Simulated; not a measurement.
`O[CH](Cl)[Zn][F]` + H₂ → `O[CH2][Zn][F]` + HCl  (hydrogenolysis of a C–Cl bond)

Isolated molecules relaxed with PBE0-D4/def2-TZVP; ΔE leaves out vibrations. CBS: MP2 limit from def2 TZ/QZ plus the TZ coupled-cluster correction, frozen cores. This one scheme is used for every species. Functionals use def2-TZVPP. Scalar relativity is left out up to krypton. Each species was taken in one conformer, which may not be the lowest.

(1) Is it downhill or uphill in electronic energy at CCSD(T)/CBS, and by how much? (Best estimate.)

(2) What do these levels give: revPBE-D4, r2SCAN-D4, PBE0-D4, CAM-B3LYP-D4, ωB97X-V, ωB97M-V, B2PLYP, BLYP, r2SCANh, r2SCAN0, HF/def2-SVP, CCSD/def2-TZVPP? (Estimate.)

Largest T1 diagnostic among the species: 0.016.

Answers

(1) The calculation gave: Downhill: ΔE = -62.5 kJ/mol.

(2) Computed: revPBE-D4 -47.6, r2SCAN-D4 -54.2, PBE0-D4 -60.9, CAM-B3LYP-D4 -66.2, ωB97X-V -61.9, ωB97M-V -61.9, B2PLYP -65.5, BLYP -62.3, r2SCANh -58.2, r2SCAN0 -62.3, HF/def2-SVP -86.4, CCSD/def2-TZVPP -72.7 kJ/mol.

The D4 term adds +7.7 kJ/mol with B3LYP and +4.0 kJ/mol with PBE0; it sums over pairs of atoms, weighted by their polarisabilities, and B3LYP, whose exchange is more repulsive, gets the larger term. At CCSD(T), def2-SVP lies −6.7 kJ/mol from the extrapolated value and def2-TZVPP −3.7 kJ/mol.

B3LYP here is the variant with VWN-RPA as its local correlation; programs differ in this.

Wall-clock times of runs on species here (2 to 7 atoms): CCSD(T)/def2-SVP single point (2 runs), 0.1 s each on 2 threads; PBE0-D4/def2-TZVP vibrational analysis (4 runs), 0.15 to 73 s each on 2 to 4 threads. They ran on Arm Neoverse V2 or Intel Xeon Platinum 8488C (where recorded). Some hosts were shared with other jobs. The program was a development build.
